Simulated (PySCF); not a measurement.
The dipole of `Cn1ccc(C=O)n1` from its density and from atomic charges.

Coordinates (GFN2-xTB, Å) and charges (e) from the PBE0/pcSseg-1 density (PySCF):

```json
{"atom": "C1", "x": "-2.252", "y": "0.333", "z": "0.319", "Mulliken": "-0.0179", "IAO": "-0.3121", "Hirshfeld": "-0.0492", "ESP-fitted": "-0.5566"}
{"atom": "N2", "x": "-0.879", "y": "-0.021", "z": "0.100", "Mulliken": "-0.4376", "IAO": "+0.0658", "Hirshfeld": "+0.0569", "ESP-fitted": "+0.5716"}
{"atom": "C3", "x": "-0.389", "y": "-1.235", "z": "-0.242", "Mulliken": "+0.2569", "IAO": "-0.1102", "Hirshfeld": "-0.0187", "ESP-fitted": "-0.3131"}
{"atom": "C4", "x": "0.971", "y": "-1.098", "z": "-0.363", "Mulliken": "-0.2595", "IAO": "-0.2177", "Hirshfeld": "-0.0842", "ESP-fitted": "-0.3077"}
{"atom": "C5", "x": "1.216", "y": "0.263", "z": "-0.071", "Mulliken": "+0.0578", "IAO": "+0.0142", "Hirshfeld": "-0.0003", "ESP-fitted": "+0.2420"}
{"atom": "C6", "x": "2.480", "y": "0.975", "z": "-0.047", "Mulliken": "+0.3478", "IAO": "+0.2454", "Hirshfeld": "+0.1116", "ESP-fitted": "+0.3912"}
{"atom": "O7", "x": "3.560", "y": "0.490", "z": "-0.280", "Mulliken": "-0.3634", "IAO": "-0.4042", "Hirshfeld": "-0.2379", "ESP-fitted": "-0.4630"}
{"atom": "N8", "x": "0.068", "y": "0.885", "z": "0.205", "Mulliken": "-0.2489", "IAO": "-0.2396", "Hirshfeld": "-0.1297", "ESP-fitted": "-0.5820"}
{"atom": "H9", "x": "-2.622", "y": "0.946", "z": "-0.506", "Mulliken": "+0.1386", "IAO": "+0.1662", "Hirshfeld": "+0.0591", "ESP-fitted": "+0.1962"}
{"atom": "H10", "x": "-2.854", "y": "-0.570", "z": "0.396", "Mulliken": "+0.1186", "IAO": "+0.1610", "Hirshfeld": "+0.0633", "ESP-fitted": "+0.1716"}
{"atom": "H11", "x": "-2.334", "y": "0.911", "z": "1.240", "Mulliken": "+0.1399", "IAO": "+0.1747", "Hirshfeld": "+0.0620", "ESP-fitted": "+0.2025"}
{"atom": "H12", "x": "-1.028", "y": "-2.085", "z": "-0.368", "Mulliken": "+0.0989", "IAO": "+0.1692", "Hirshfeld": "+0.0661", "ESP-fitted": "+0.2133"}
{"atom": "H13", "x": "1.699", "y": "-1.839", "z": "-0.617", "Mulliken": "+0.0897", "IAO": "+0.1799", "Hirshfeld": "+0.0615", "ESP-fitted": "+0.2084"}
{"atom": "H14", "x": "2.365", "y": "2.044", "z": "0.213", "Mulliken": "+0.0791", "IAO": "+0.1074", "Hirshfeld": "+0.0395", "ESP-fitted": "+0.0256"}
```

Q: Form Σ q r in debye for every column and set it beside the full dipole.

A: The full density gives (-5.42, -1.34, 0.28) D, 5.59 D in size; dipole vectors point from the negative to the positive end.

```tsv
scheme	μx	μy	μz	size (D)	share of the full size (%)	angle to the full dipole (°)
Mulliken	-5.26	-0.44	0.42	5.29	95	9
IAO	-6.10	-0.66	0.53	6.16	110	8
Hirshfeld	-4.53	-0.57	0.37	4.58	82	7
ESP-fitted	-5.43	-1.31	0.29	5.59	100	0
```

Q: Which set comes closest?

A: Length of the difference vector: ESP-fitted 0.03 D, Mulliken 0.92 D, IAO 0.99 D, Hirshfeld 1.18 D. Closest: ESP-fitted. The schemes that divide the density aren't constrained to reproduce the dipole.

Q: What is left for the Hirshfeld atoms' own dipoles?

A: The shares of the density sum to the whole, so what Σ q r misses lies in dipoles about the nuclei. The atomic dipoles sum to (-5.42, -1.34, 0.28) − (-4.53, -0.57, 0.37) = (-0.89, -0.77, -0.09) D, 1.18 D in size.

Q: With the origin at the mean of the coordinates, (0.000, 0.000, -0.002) Å, which are the largest single terms, by size, of the ESP-fitted dipole along the direction of the full one?

A: O7 +7.97, C1 -5.67, C6 -4.96, H10 +2.41, N2 +2.37 D; all 14 atoms together +5.59 D. The single terms depend on the origin, their sum doesn't.

Q: Give the size of the full dipole in other units.

A: 5.59 D = 2.199 au = 1.164 e·Å = 18.64 × 10⁻³⁰ C·m.

The structure is a single GFN2-xTB conformer in the gas phase; no vibrational or solvent corrections.

Shape of the structure used: `[CH3:1][n:2]1[cH:3][cH:4][c:5]([CH:6]=[O:7])[n:8]1`: C4–C5–C6–O7 0°.

Timing: the PBE0/pcSseg-1 NMR shielding run behind this (14 atoms in its input) needed 16 s of wall time on one thread (processor not recorded).
